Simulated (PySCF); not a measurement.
Family: O-capped tin trimers [(RSn)3O(OH)3(HCO2)3]+. Isolated molecules, 0 K electronic values unless said otherwise. Each species was relaxed from one start; no search for lower structures was made at this level. In the def2 sets, heavy atoms carry core potentials.

The S1–T1 gap (TDA) from two functionals at the same geometries (PBE0-D3(BJ)/def2-SVP), both in PySCF: PBE-D3(BJ)/def2-SVP and ωB97X-D3(BJ)/def2-SVP. Excitations are Tamm–Dancoff values on a coarser integration grid. The basis has no diffuse functions, so Rydberg states are missing or too high.

```
species                             PBE-D3(BJ)/def2-SVP (eV)  ωB97X-D3(BJ)/def2-SVP (eV)
----------------------------------  ------------------------  --------------------------
R = CH3 ([(CH3Sn)3O(OH)3(HCO2)3]+)                      0.34                        0.59
R = i-C3H7                                              0.31                        1.12
R = CF3                                                 0.38                        1.02
```

Over these rows, drawn at random from the members with no instability flagged (it was tested for open shells, ions and some series alone), PBE minus ωB97X-D3(BJ): mean -0.57 eV, from -0.81 eV to -0.25 eV.
